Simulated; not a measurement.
C6H12O can be A, `C=COCCCC`, or B, `CCCCCC=O`.

Gas-phase electronic energies from the program, PBE0-D4/def2-TZVP geometries. CCSD(T)/CBS adds triple-zeta CCSD(T) − MP2 to the extrapolated MP2 energy (def2 sets, frozen cores). DFT in def2-TZVPP. B3LYP here is the variant with VWN-RPA as its local correlation; programs differ in this. Each species was taken in one conformer, which may not be the lowest.

(1) Which is lower in electronic energy at CCSD(T)/CBS, and by how much? (An estimate is asked.)

(2) Give E(B) − E(A) in kJ/mol with r2SCAN-D4, PBE-D4, PBE0-D4, B3LYP-D4, B3LYP, CCSD(T)/def2-TZVPP, HF/def2-TZVPP. (An estimate is asked.)

Largest T1 diagnostic: 0.012.

Answers

(1) The calculation gave: B, by 64.9 kJ/mol.

(2) The calculation gave: r2SCAN-D4 -61.5, PBE-D4 -62.5, PBE0-D4 -64.7, B3LYP-D4 -59.8, B3LYP -61.9, CCSD(T)/def2-TZVPP -66.5, HF/def2-TZVPP -72.0. None reverses the order clearly.

Wall-clock times of runs on species here: PBE0-D4/def2-TZVP relaxation (2 runs), 28 to 37 s each. They ran on one NVIDIA H100 GPU, with 2 threads of AMD EPYC 7R13. Shared hosts and GPUs; development build.
